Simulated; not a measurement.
Problem. Coulomb parameter of the 6d shell of the hassium ion Hs2+ in the model configuration [Rn] 5f14 6d4 7s1 7p1, as a second difference U = [E(n + 0.25) + E(n - 0.25) - 2 E(n)] / (0.25)^2 with all orbitals relaxed. "Bare": the charge of the atom changes with n. "Screened": the 7p shell takes up the change at fixed total charge, which measures U(6d,6d) + U(7p,7p) - 2 U(6d,7p). Calculated with a radial shooting solver on a logarithmic mesh with Libxc functionals: scalar-relativistic Kohn-Sham, PBE, spin-unpolarised, spherical densities, finite nucleus; Fermi nuclear charge, rms radius 5.97 fm (estimated from 0.836 A^(1/3) + 0.57 fm). Estimate both.

Solution. U(bare) = 10.660 eV, U(screened by 7p) = 1.543 eV, against the Slater integral F0(6d,6d) = 13.385 eV with frozen orbitals.

Run times: 5 timed runs behind this took 0.25 to 0.26 s of wall time each (median 0.25 s), on one thread (processor not recorded).
